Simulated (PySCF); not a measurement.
Someone meant to run HF/6-31G, TDA in PySCF on CH$_{6}$FNSi, singlet, geometry from GFN2-xTB.

The PySCF input:
```python
from pyscf import gto, scf, tdscf

mol = gto.M(
    atom='''
Si    0.60350810   -0.48340982    0.38942581
F     1.66975200    0.26330424   -0.57410972
N    -0.91184733    0.29586112    0.47319382
C    -1.87558842    0.38675835   -0.59922148
H     0.43483522   -1.77760667   -0.24788201
H     1.18705099   -0.41651110    1.71514311
H    -1.07063913    0.99447121    1.18176898
H    -2.89156213    0.33823689   -0.20081712
H    -1.77029478    1.31594703   -1.16960752
H    -1.72980964   -0.44811581   -1.28060731
''',
    basis='6-31g',
    verbose=3,
)

mf = scf.RHF(mol)
mf.max_cycle = 2
mf.kernel()
td = mf.TDA()
td.nstates = 5
td.kernel()
td.analyze()
```

What the program printed (banner, timings and long lists left out):

```
SCF not converged.
SCF energy = -484.101073521472

WARN: Ground state SCF is not converged

Excitation energies (eV)
[ 8.19801012  9.47226383 10.00663228 10.13291434 10.51652291]

** Singlet excitation energies and oscillator strengths **
Excited State   1:      8.19801 eV    151.24 nm  f=0.0081
Excited State   2:      9.47226 eV    130.89 nm  f=0.1382
Excited State   3:     10.00663 eV    123.90 nm  f=0.0044
Excited State   4:     10.13291 eV    122.36 nm  f=0.0374
Excited State   5:     10.51652 eV    117.89 nm  f=0.0215
```

Question: What went wrong, and how is it mended?

Answer: The response ran on an unconverged SCF. The run doesn't converge: `WARN: Ground state SCF is not converged`. Mend: converge the SCF first.
```diff
 mf = scf.RHF(mol)
-mf.max_cycle = 2
 mf.kernel()
```
The mended run converges to -484.11493 Eh.
